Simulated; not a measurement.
Correlation energies from several functionals, in hartree. Species: Ne3+ [He] 2s2 2p3; Sr2+ [Kr]. Calculated with a radial shooting solver on a logarithmic mesh with Libxc functionals: non-relativistic Kohn-Sham, PBE, spin-polarised, spherical densities, point nucleus. Every spin shell is full or empty, so the densities are truly spherical. Functionals are evaluated on that one density, not self-consistently.

functional	Ne3+	Sr2+
PW92	-0.51019	-3.3794
VWN5	-0.51313	-3.3946
PZ	-0.50126	-3.3775
Wigner	-0.28115	-1.9264
Chachiyo	-0.49350	-3.3321
PBE	-0.19919	-1.8158
PBEsol	-0.24118	-2.0723
PW91	-0.22531	-1.9713
OP (B88)	-0.22966	-1.7388
TPSS	-0.20467	-1.8192
revTPSS	-0.21162	-1.8446
r2SCAN	-0.20269	-1.8209
Tao-Mo	-0.17266	-1.7379

Of two timed runs behind this, the shorter took 0.14 s of wall time and the longer 0.26 s, on one thread (processor not recorded).
